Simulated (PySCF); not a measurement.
Members of one series of related molecules.

All values: PBE0/def2-SVPD (PySCF) at GFN2-xTB geometries, gas phase, one conformer each. Core orbitals are frozen in the response; Δα² is half the sum of the squared differences of the principal polarisabilities.

(1) Rank by HOMO energy, lowest first.
A. `C(C(Cl)=O)=C`
B. `CO/C=C\C(=O)Cl`
C. `C(/C=C\CC)(=O)F`
D. `O=C(Cl)/C=C\C(F)(F)F`

(2) Rank by dipole moment, lowest first.
A. `[CH2:1]=[CH:2][C:3](=[O:4])[Cl:5]` with C1–C2–C3–O4 0° (acryloyl chloride)
B. `[CH3:1][CH2:2]/[CH:3]=[CH:4]\[C:5](=[O:6])[Cl:7]` with C1–C2–C3–C4 179°, C3–C4–C5–O6 1°
C. `[CH3:1][O:2]/[CH:3]=[CH:4]\[C:5](=[O:6])[Cl:7]` with C1–O2–C3–C4 178°, C3–C4–C5–O6 179°

(3) Rank by HOMO–LUMO gap, highest first.
A. `C(/CC)=C/C(=O)F`
B. `O=C(Cl)/C=C\CC`
C. `O=C(Cl)/C=C\C(F)(F)F`

## Answers

(1) D (-9.02 eV), A (-8.69 eV), C (-8.35 eV), B (-7.66 eV).

(2) A (3.25 D), B (3.65 D), C (6.29 D).

(3) A (6.35 eV), B (6.10 eV), C (5.82 eV).

All values together:

| SMILES | change | formula | μ (D) | HOMO (eV) | LUMO (eV) | α (Å³) | Δα (Å³) | electrons | α per electron (Å³) |
| --- | --- | --- | --- | --- | --- | --- | --- | --- | --- |
| CC/C=C\C(=O)Cl | parent | C5H7ClO | 3.65 | -8.34 | -2.24 | 12.05 | 8.26 | 62 | 0.194 |
| CC/C=C\C(=O)F | Cl replaced by F | C5H7FO | 3.73 | -8.35 | -1.99 | 9.66 | 5.22 | 54 | 0.179 |
| CC(C)/C=C\C(=O)Cl | C2H5 replaced by iPr | C6H9ClO | 3.68 | -8.27 | -2.21 | 13.95 | 8.17 | 70 | 0.199 |
| C=CC(=O)Cl | C2H5 replaced by H | C3H3ClO | 3.25 | -8.69 | -2.49 | 8.20 | 5.51 | 46 | 0.178 |
| CO/C=C\C(=O)Cl | C2H5 replaced by OCH3 | C4H5ClO2 | 6.29 | -7.66 | -1.82 | 11.16 | 7.03 | 62 | 0.180 |
| O=C(Cl)/C=C\C(F)(F)F | C2H5 replaced by CF3 | C4H2ClF3O | 3.70 | -9.02 | -3.20 | 10.23 | 6.43 | 78 | 0.131 |

Conformers: `[CH3:1][CH2:2]/[CH:3]=[CH:4]\[C:5](=[O:6])[Cl:7]` with C1–C2–C3–C4 179°, C3–C4–C5–O6 1°; `[CH3:1][CH2:2]/[CH:3]=[CH:4]\[C:5](=[O:6])[F:7]` with C1–C2–C3–C4 168°, C3–C4–C5–O6 3°; `[CH3:1][CH:2]([CH3:3])/[CH:4]=[CH:5]\[C:6](=[O:7])[Cl:8]` with C1–C2–C4–C5 134°, C4–C5–C6–O7 9°; `[CH2:1]=[CH:2][C:3](=[O:4])[Cl:5]` with C1–C2–C3–O4 0°; `[CH3:1][O:2]/[CH:3]=[CH:4]\[C:5](=[O:6])[Cl:7]` with C1–O2–C3–C4 178°, C3–C4–C5–O6 179°; `[O:1]=[C:2]([Cl:3])/[CH:4]=[CH:5]\[C:6]([F:7])([F:8])[F:9]` with O1–C2–C4–C5 0°.

Q: Give the shifts from the parent, `CC/C=C\C(=O)Cl`.

A: 
```json
{"SMILES": "CC/C=C\\C(=O)F", "change in μ (D)": "+0.08", "change in HOMO (eV)": "-0.01", "change in LUMO (eV)": "+0.25", "change in mean α (Å³)": "-2.39"}
{"SMILES": "CC(C)/C=C\\C(=O)Cl", "change in μ (D)": "+0.03", "change in HOMO (eV)": "+0.07", "change in LUMO (eV)": "+0.03", "change in mean α (Å³)": "+1.90"}
{"SMILES": "C=CC(=O)Cl", "change in μ (D)": "-0.40", "change in HOMO (eV)": "-0.35", "change in LUMO (eV)": "-0.25", "change in mean α (Å³)": "-3.85"}
{"SMILES": "CO/C=C\\C(=O)Cl", "change in μ (D)": "+2.64", "change in HOMO (eV)": "+0.68", "change in LUMO (eV)": "+0.42", "change in mean α (Å³)": "-0.89"}
{"SMILES": "O=C(Cl)/C=C\\C(F)(F)F", "change in μ (D)": "+0.05", "change in HOMO (eV)": "-0.68", "change in LUMO (eV)": "-0.96", "change in mean α (Å³)": "-1.82"}
```

Q: How closely does the mean polarisability follow the number of electrons in this set?

A: The correlation coefficient is 0.59; α per electron runs from 0.131 to 0.199 Å³.

Time and hardware: 6 timed runs behind this (TDDFT PBE0/def2-SVPD; inputs of 8 to 17 atoms) took 10 to 76 s of wall time each (median 48 s), on one thread of various AMD EPYC, Arm Neoverse and Intel Xeon processors (where recorded). Some hosts were shared with other jobs, which can slow a run.
